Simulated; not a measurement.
Reactions of BrGaH₄OSi (`[SiH3][O][GaH][Br]`).

Program: an electronic-structure code. Geometries: PBE0-D4/def2-TZVP. ΔE: electronic, gas phase. CCSD(T)/CBS adds triple-zeta CCSD(T) − MP2 to the extrapolated MP2 energy (def2 sets, frozen cores). Functionals use def2-TZVPP. def2 core potentials past Kr. For Br, Ga, In, Se outer-core shells are correlated without core-valence functions, which leaves a few kJ/mol of doubt a bond. Scalar relativity is left out up to krypton. One conformer a species, not always the lowest.

```
                                                                                     reaction  CCSD(T)/CBS(def2) (kcal/mol)
                               `[SiH3][O][GaH][Br]` + `CSBO` → `CSBO[SiH3]` + `[OH][GaH][Br]`                             ?
 `[SiH3][O][GaH][Br]` + `[CH3][Al]([CH3])[F]` → `[CH3][Al]([F])[CH2][SiH3]` + `[OH][GaH][Br]`                          21.1
`[SiH3][O][GaH][Br]` + `[CH3][In]([NH2])[OH]` → `[CH3][In]([NH2])[O][SiH3]` + `[OH][GaH][Br]`                          -3.3
                            `[SiH3][O][GaH][Br]` + `C[SeH]` → `C[Se][SiH3]` + `[OH][GaH][Br]`                           8.9
```

Task: Fill in the missing values. (An estimate is asked.)

Result: Computed: `[SiH3][O][GaH][Br]` + `CSBO` → `CSBO[SiH3]` + `[OH][GaH][Br]`: +2.3 kcal/mol.

Largest T1 diagnostic: 0.015, for `[CH3][In]([NH2])[OH]`.

Wall times of runs on species here: PBE0-D4/def2-TZVP vibrational analysis (9 runs), 43 s to 4 min each. They ran on 2 to 4 threads of various AMD EPYC and Arm Neoverse processors (where recorded), plus one NVIDIA H100 GPU for one of the runs. Some shared hosts and GPUs; development build.
